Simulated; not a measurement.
Reactions of `B[Si](O)([SiH3])Cl`.

Calculated with an electronic-structure code (gas phase, PBE0-D4/def2-TZVP geometries, no zero-point term in ΔE). CCSD(T)/CBS is the MP2 limit (def2-TZVPP, def2-QZVPP) plus CCSD(T) − MP2 in def2-TZVPP, frozen cores. This one scheme is used for every species. DFT in def2-TZVPP. For As outer-core shells are correlated without core-valence functions, which leaves a few kJ/mol of doubt a bond. Scalar relativity is left out up to krypton. Each species was taken in one conformer, which may not be the lowest. Close contacts that the SMILES don't draw, and that count in the energies: Cl···B 2.33 Å in `B[Si](O)([SiH3])Cl`.

```tsv
reaction	PBE0-D4 (kJ/mol)	ωB97X-V (kJ/mol)	PBE-D4 (kJ/mol)	r2SCAN-D4 (kJ/mol)
`B[Si](O)([SiH3])Cl` + CH₃NH₂ → `BNC` + `O[SiH]([SiH3])Cl`	-178	-190	-169	-181
`B[Si](O)([SiH3])Cl` + `OC[SiH](F)F` → `BOC[SiH](F)F` + `O[SiH]([SiH3])Cl`	-166	-183	-155	-170
`B[Si](O)([SiH3])Cl` + `N[SiH2][SiH2]F` → `B[SiH](N)[SiH2]F` + `O[SiH]([SiH3])Cl`	-7	-16	0	-7
`B[Si](O)([SiH3])Cl` + `O[Si](O)(O)O` → `BO[Si](O)(O)O` + `O[SiH]([SiH3])Cl`	-145	-163	-134	-150
`B[Si](O)([SiH3])Cl` + `OC[AsH2]` → `B[AsH]CO` + `O[SiH]([SiH3])Cl`	-46	-57	-34	-46
`B[Si](O)([SiH3])Cl` + `N=C(F)S` → `B/N=C(/F)S` + `O[SiH]([SiH3])Cl`	-138	-146	-132	-141
```

Task: Give the CCSD(T)/CBS values in the same order. (An estimate is asked.)

Result: the program gave: -190, -183, -15, -161, -61, -144 kJ/mol.

Largest T1 diagnostic: 0.015, for `B/N=C(/F)S`.

Wall-clock times of runs on species here (6 to 12 atoms): PBE-D4/def2-TZVPP single point (14 runs), 0.9 to 4.8 s each; PBE0-D4/def2-TZVP vibrational analysis (10 runs), 25 s to 4.1 min each. They ran on 2 to 4 threads of various Arm Neoverse and Intel Xeon processors (where recorded). Some hosts were shared, so the times are rough. The program was a development build.
